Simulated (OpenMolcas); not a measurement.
Nb3+ (d2) in a complex was computed by CASSCF with the d shell active (OpenMolcas, ANO-RCC-VDZP on the metal). Its lowest spin-free states, and all those of the highest spin:

```
2S+1  Degeneracy  E (cm-1)
   3           1       0.0
   3           2     725.4
   3           1      2106
   1           1      4889
   3           2      6161
   1           1      8759
   1           1     10315
   1           2     10648
   1           1     11249
   1           2     11835
   1           1     14306
   1           1     25703
   3           1     53515
   3           2     56313
   3           1     64651
```

Problem. Is the site octahedral, tetrahedral or cube-like, axial, or of lower symmetry?

Solution. The states with 2S+1 = 3 have orbital degeneracies 1, 2, 1, 2, 1, 2, 1. There are pairs but no triples, so the site is axial: not cubic, but with a proper or improper axis of order three or more. The run had Nb3+ with 4 ligands (hydrogen cyanide (N-bound)) in square-planar coordination (D4h) at 1.97 Å. Ligand basis ANO-RCC-VDZP.

Without dynamic correlation the repulsion within the d shell is too large (B by tens of per cent), so at a given field states of lower spin stand too high. The least metal-like active orbital is 73 % on the metal (Löwdin) and no ligand orbital is active, so the numbers are rough. With metal d orbitals alone the field can be off either way by tens of per cent. Ligand-to-metal charge-transfer states are missing. With no ligand orbital active B as a rule stays too high, so bands that hang on it stand too high and its fall with covalency is understated. No π* orbital is active, which lowers the field, and the bond length is a model value, so 10Dq can be off either way by tens of per cent, and charge-transfer states below the high d-d states are missing. No measured value stands beside these numbers; the geometry is a model, was not optimised and need not be the one that this ion takes.

Timing: the OpenMolcas run behind this (13 atoms in its input) needed 36 s (wall time) on one thread of Arm Neoverse V1. Launch command: `OMP_NUM_THREADS=1 MOLCAS_MEM=2457 MOLCAS_PROJECT=a pymolcas a.inp > a.log`. The host was shared, so the time is rough.
